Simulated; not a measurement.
The numbers below are computed, except where a source is named.
Problem. The hassium ion Hs11+ is in [Hg] 5f14 6p3. Level of theory: scalar-relativistic Kohn-Sham, BLYP, spin-polarised, spherical densities, finite nucleus; Fermi nuclear charge, rms radius of each element as measured or else 0.836 A^(1/3) + 0.57 fm (a radial shooting solver on a logarithmic mesh with Libxc functionals). Open shells are filled with parallel spins first. One electron is removed from 5f, 5d, 6s, 6p in turn, with full relaxation. Which removal costs least, and what does each cost?

Solution. 6p 213.53 eV; 5f 220.70 eV; 6s 275.95 eV; 5d 399.41 eV. The 6p electron leaves first.

Timing: 5 timed runs behind this took 0.72 to 0.77 s of wall time each (median 0.76 s), on one thread (processor not recorded).
